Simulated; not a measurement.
Results of a calculation; reference values are marked as such.
Isoelectronic series with 11 electrons, all held in the configuration [Ne] 3s1, which need not be the ground one along the series. Level of theory: Dirac Kohn-Sham, LDA (Slater exchange, Perdew-Wang correlation), spin-unpolarised, spherical densities, finite nucleus; Fermi nuclear charge, rms radius of each element as measured or else 0.836 A^(1/3) + 0.57 fm (a radial shooting solver on a logarithmic mesh with Libxc functionals). Total energies (hartree) and orbital eigenvalues (hartree) (* marks an orbital that is empty in some or all of the ions):

| ion | E (hartree) | 3d3/2* | 3p3/2* | 3p1/2* | 3s1/2 | 2p3/2 | 2p1/2 |
|---|---|---|---|---|---|---|---|
| S5+ | -390.89476 | -1.84974 | -2.49640 | -2.50295 | -2.97011 | -8.67521 | -8.72243 |
| Sc10+ | -724.69114 | -6.68517 | -7.88806 | -7.92134 | -8.75883 | -22.67202 | -22.84785 |
| Fe15+ | -1164.16404 | -14.35937 | -16.09465 | -16.19670 | -17.40605 | -42.95329 | -43.42693 |
| Ga20+ | -1710.97773 | -24.84992 | -27.11012 | -27.35347 | -28.94105 | -69.51832 | -70.56983 |
| Kr25+ | -2367.27478 | -38.16007 | -40.94380 | -41.44102 | -43.41618 | -102.3835 | -104.4365 |
| Nb30+ | -3135.70931 | -54.30305 | -57.61191 | -58.52641 | -60.90115 | -141.5745 | -145.2330 |
| Pd35+ | -4019.50175 | -73.29827 | -77.13571 | -78.69401 | -81.48303 | -187.1243 | -193.2150 |
| Sb40+ | -5022.52715 | -95.17011 | -99.54091 | -102.0471 | -105.2680 | -239.0730 | -248.6945 |
| Ba45+ | -6149.4057 | -119.9476 | -124.8576 | -128.7103 | -132.3838 | -297.4670 | -312.0486 |
| Pm50+ | -7405.6489 | -147.6643 | -153.1201 | -158.8332 | -162.9835 | -362.3596 | -383.7318 |
| Dy55+ | -8797.7677 | -178.3583 | -184.3673 | -192.5950 | -197.2491 | -433.8108 | -464.2916 |
| Lu60+ | -10333.6505 | -212.0725 | -218.6425 | -230.2107 | -235.4000 | -511.8871 | -554.3899 |
| Os65+ | -12022.7645 | -248.8545 | -255.9938 | -271.9391 | -277.6994 | -596.6618 | -654.8317 |
| Tl70+ | -13876.4355 | -288.7573 | -296.4742 | -318.0947 | -324.4635 | -688.2154 | -766.6041 |
| Rn75+ | -15908.1854 | -331.8391 | -340.1418 | -369.0623 | -376.0710 | -786.6358 | -890.9295 |
| Pa80+ | -18135.8595 | -378.1635 | -387.0594 | -425.3206 | -433.0083 | -892.0152 | -1029.349 |
| Cm85+ | -20579.8704 | -427.8004 | -437.2959 | -487.4706 | -495.8442 | -1004.456 | -1183.825 |
| Md90+ | -23267.6007 | -480.8258 | -490.9248 | -556.2855 | -565.3212 | -1124.063 | -1356.927 |
| Sg95+ | -26233.3547 | -537.3221 | -548.0256 | -632.7784 | -642.3638 | -1250.950 | -1552.084 |
| Rg100+ | -29521.6929 | -597.3792 | -608.6831 | -718.3095 | -728.1507 | -1385.234 | -1774.011 |
| Lv105+ | -33192.6949 | -661.0946 | -672.9872 | -814.7624 | -824.2222 | -1527.038 | -2029.413 |

Cost: 21 timed runs behind this took 0.07 to 0.08 s of wall time each (median 0.07 s), on one thread (processor not recorded).
